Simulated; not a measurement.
Cost and result for the atomization energy of C$_{2}$H$_{6}$FNSi, SMILES `N=CC(F)[SiH3]` (11 atoms, 10 bonds).

```xyz
11

N     0.710   -0.952   -1.835
C    -0.326   -0.667   -1.171
C    -0.443   -0.549    0.315
F    -1.779   -0.649    0.694
Si    0.237    1.133    0.923
H     1.506   -1.148   -1.223
H    -1.249   -0.437   -1.713
H     0.105   -1.364    0.802
H    -0.478    2.224    0.218
H     0.030    1.235    2.388
H     1.687    1.173    0.601
```

Total charge 0; spin multiplicity 1. The geometry is a stationary point of PBE0-D4/def2-TZVP. It is one conformer, not always the lowest. Program: an electronic-structure code. All runs use 4 threads of an Arm Neoverse V2 on a shared host. Times are those of one run each, without the atoms' runs, and a repeat can differ threefold. Electronic energies, without spin–orbit coupling; frozen cores. CCSD(T)/CBS adds CCSD(T) − MP2 in def2-TZVPP to the MP2 limit, and its time is that of the two runs behind it. T1 = 0.013. B3LYP takes the VWN-RPA correlation (the form of Gaussian; ORCA's B3LYP/G).

CCSD(T)/CBS is a level of theory with its own doubt, some kJ/mol a heavy atom from the limit and from the frozen cores, so smaller differences don't rank the functionals.

```csv
level,functions,wall time,atomization (kcal/mol),difference from CCSD(T)/CBS,per bond
LDA (SPW92)/def2-TZVPP,250,1.1 s,1094.1,145.6,14.6
revPBE-D4/def2-TZVPP,250,1.6 s,948.3,-0.2,0.0
BLYP-D4/def2-TZVPP,250,1.8 s,954.5,6.0,0.6
CAM-B3LYP-D4/def2-TZVPP,250,3.1 s,955.8,7.3,0.7
r2SCAN-D4/def2-TZVPP (with forces),250,3.6 s,949.0,0.5,0.1
B3LYP-D4/def2-TZVPP (with forces),250,3.6 s,951.9,3.4,0.3
r2SCANh-D4/def2-TZVPP,250,4.4 s,941.6,-6.9,-0.7
CCSD(T)/def2-SVP,104,4.7 s,893.5,-55.0,-5.5
ωB97X-V/def2-TZVPP,250,7 s,954.5,6.0,0.6
ωB97M-V/def2-TZVPP (with forces),250,11 s,953.0,4.5,0.5
MP2/def2-QZVPP,478,21 s,950.8,2.3,0.2
CCSD(T)/def2-TZVPP,250,2.4 min,921.9,-26.6,-2.7
CCSD(T)/CBS(def2),–,2.8 min,948.5,0.0,0.0
```

From PBE to PBE0 (25 % exact exchange), in def2-TZVPP and without D4, the atomization energy moves by −21.5 kcal/mol: exact exchange takes away binding that semilocal exchange gives to molecules. In def2-TZVPP, CCSD(T) changes the Hartree–Fock value by +251.4 kcal/mol (the triples alone add +15.5 kcal/mol) and MP2 changes it by +264.5 kcal/mol; breaking electron pairs costs correlation energy, which Hartree–Fock lacks. Leaving LDA and LC-ωPBE aside and taking each functional with its dispersion term where it has one, the values, not all of them listed here, spread over 53.2 kcal/mol, from BHLYP-D4 to PBE-D4. LDA lies +126.8 kcal/mol from PBE without D4, its usual overbinding.
